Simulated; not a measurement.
Computed with an electronic-structure code on PBE0-D4/def2-TZVP structures; ΔE is electronic, products minus reactants. CCSD(T)/CBS is the MP2 limit (def2-TZVPP, def2-QZVPP) plus CCSD(T) − MP2 in def2-TZVPP, frozen cores. This one scheme is used for every species. DFT in def2-TZVPP. No spin–orbit coupling; open shells (•) take unrestricted orbitals. Each species was taken in one conformer, which may not be the lowest.

Reaction (homolysis of the S–Si bond): `C[SiH](F)S[SiH3]` → `[SiH3][S]`• + `C[SiH]F`•

`C[SiH](F)S[SiH3]`:

Z-matrix (Å, degrees):
```
C
Si 1 1.850
H 1 1.092 2 109.9
H 1 1.092 2 111.4 3 120.1
H 1 1.093 2 110.2 3 -119.5
F 2 1.603 1 108.0 3 177.5
S 2 2.128 1 113.5 3 -61.3
H 2 1.481 1 112.3 3 58.4
Si 7 2.142 2 99.5 1 -72.7
H 9 1.485 7 110.7 2 39.0
H 9 1.482 7 111.1 2 -82.6
H 9 1.483 7 106.2 2 158.0
```

`[SiH3][S]`•:

```xyz
5

Si    0.006    0.037    0.128
S     0.380   -0.514   -1.885
H     0.483    1.410    0.431
H     0.609   -0.919    1.092
H    -1.479   -0.014    0.234
```

`C[SiH]F`•:

Z-matrix (Å, degrees):
```
C
Si 1 1.864
H 1 1.093 2 109.9
H 1 1.091 2 111.5 3 120.2
H 1 1.094 2 110.0 3 -119.4
F 2 1.609 1 108.7 3 176.3
H 2 1.494 1 111.7 3 58.9
```

CCSD(T)/CBS gives +413.5 kJ/mol.

Question: Another level gave +369.4 kJ/mol. Which?
A. CAM-B3LYP/def2-TZVPP
B. CCSD/def2-TZVPP
C. SCS-MP2/def2-TZVPP
D. BHLYP/def2-TZVPP

Answer: D. BHLYP 369.4, CAM-B3LYP 376.3, CCSD/def2-TZVPP 387.2, SCS-MP2/def2-TZVPP 407.7 kJ/mol.

Question: What do rigid-rotor, harmonic-oscillator terms from PBE0-D4/def2-TZVP frequencies (298.15 K, 1 bar) make of the CCSD(T)/CBS value? (Estimate.)

Answer: Computed: ΔZPE = -12.1 kJ/mol, ΔH = +402.8 kJ/mol, ΔS = 161 J/(mol·K), ΔG = +354.7 kJ/mol. Open shells count their whole term as degenerate. Modes under 50 cm⁻¹ make the entropy rough.

Largest T1 diagnostic among the species: 0.014.

The D4 term adds +22.0 kJ/mol with B3LYP and +12.1 kJ/mol with PBE0; it sums over pairs of atoms, weighted by their polarisabilities, and B3LYP, whose exchange is more repulsive, gets the larger term. In def2-TZVPP, CCSD(T) changes the Hartree–Fock value by +109.0 kJ/mol (the triples alone add +11.3 kJ/mol) and MP2 changes it by +129.5 kJ/mol; breaking electron pairs costs correlation energy, which Hartree–Fock lacks.

CCSD(T)/CBS has its own doubt, a few kJ/mol and more with outer-core shells, so smaller differences from it don't rank the levels.

B3LYP here is the variant with VWN-RPA as its local correlation; programs differ in this.

Wall-clock times of runs on species here (5 to 12 atoms): PBE0-D4/def2-TZVPP single point (3 runs), 2.2 to 9 s each on 2 to 4 threads; MP2/def2-QZVPP single point (2 runs), 9 to 23 s each on 2 to 4 threads; CCSD(T)/def2-QZVPP single point, 28 s on one NVIDIA H100 GPU, with 2 threads; PBE0-D4/def2-TZVP relaxation (3 runs), 20 to 37 s each on 2 to 4 threads; CCSD(T)/def2-TZVPP single point (3 runs), 38 s to 3.1 min each on 2 to 4 threads; PBE0-D4/def2-TZVP vibrational analysis (3 runs), 52 s to 2.7 min each on 2 to 4 threads. They ran on AMD EPYC 7R13 or Arm Neoverse V2 (where recorded). Some hosts and some GPUs were shared with other jobs. The program was a development build.
